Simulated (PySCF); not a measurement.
Fill in the blanks.

Species: C6H2O3.
Structure used (GFN2-xTB), in Å, numbered top down from 1:
```xyz
11
C6H2O3 angstrom
C     -4.087   -0.287   -0.481
C     -2.919   -0.019   -0.346
C     -1.609    0.286   -0.196
C     -0.431    0.540   -0.061
C      0.941    0.908    0.092
O      1.372    2.017    0.116
O      1.696   -0.257    0.210
C      3.036   -0.251    0.370
O      3.763    0.680    0.437
H     -5.103   -0.521   -0.598
H      3.347   -1.309    0.429
```

```json
{"property": "point group of the GFN2-xTB geometry", "level": "GFN2-xTB", "value": "Cs"}
{"property": "rotational constants A, B, C of the GFN2-xTB geometry", "level": "GFN2-xTB", "value": "?"}
{"property": "dipole moment", "level": "PBE0/def2-SVPD", "value": "4.93 D"}
{"property": "HOMO energy", "level": "PBE0/def2-SVPD", "value": "-8.27 eV"}
{"property": "LUMO energy", "level": "PBE0/def2-SVPD", "value": "-2.86 eV"}
{"property": "lowest singlet excitation", "level": "TDDFT PBE0/def2-SVPD", "value": "3.74 eV (332 nm, f = 0.000)"}
{"property": "strongest line among the 6 lowest singlet transitions", "level": "TDDFT PBE0/def2-SVPD", "value": "?"}
{"property": "lowest triplet excitation (Tamm–Dancoff)", "level": "TDA PBE0/def2-SVPD", "value": "?"}
{"property": "static isotropic polarisability", "level": "PBE0/def2-SVPD", "value": "89.6 au"}
{"property": "electronic spatial extent ⟨r²⟩ about the centre of nuclear charge", "level": "PBE0/def2-SVPD", "value": "1717 bohr²"}
{"property": "13C chemical shifts (computed TMS as zero) by class", "level": "GIAO PBE0/pcSseg-1", "value": "158.7 (C8), 151.1 (C5), 85.0 (C1), 81.9 (C3), 72.5 (C2), 66.7 (C4) ppm"}
{"property": "1H chemical shifts (computed TMS as zero) by class", "level": "GIAO PBE0/pcSseg-1", "value": "8.05 (H11), 1.98 (H10) ppm"}
{"property": "isotropic shieldings of nuclei other than C and H, by class", "level": "GIAO PBE0/pcSseg-1", "value": "-177 (O6), -159 (O9), 16 (O7) ppm"}
```

Electronic properties: PySCF, gas phase, density fitting.

(1) What are the rotational constants A, B, C of the GFN2-xTB geometry?

(2) Give the strongest line among the 6 lowest singlet transitions.

(3) What is the lowest triplet excitation (Tamm–Dancoff)?

Answers

(1) 7.853, 0.635, 0.587 GHz.

(2) S3 at 4.47 eV (277 nm, f = 0.082).

(3) 3.27 eV.

The vertical singlet–triplet gap S1 − T1 is 0.47 eV (TDDFT singlet less Tamm–Dancoff triplet; S1: HOMO→LUMO, weight 0.97; T1: HOMO−1→LUMO, weight 0.86). With B = h/(8π²I), that is 505.379 GHz u Å² over I, the principal moments of inertia are 64.4, 796.1 and 860.4 u Å² (most abundant isotopes); the inertial defect Ic − Ia − Ib is -0.1 u Å² (zero for a rigid planar frame, negative otherwise). The largest Löwdin shares of the LUMO are 0.18 on O6, 0.17 on C5, 0.16 on C3 and 0.14 on C1. No computed singlet falls in the visible range (750 to 380 nm, 1.65 to 3.26 eV); S1 lies 0.48 eV above its blue end. The largest Löwdin shares of the HOMO are 0.23 on C1, 0.22 on C4, 0.18 on C3 and 0.17 on C2. In wavenumbers S1 is 30100 cm⁻¹ (1 eV = 8065.54 cm⁻¹).

For the TDDFT job (PBE0/def2-SVPD), time: 32 s wall; peak memory 0.83 GiB. Hardware: one thread of an Arm Neoverse V1, shared host.

One conformer stands for the species.
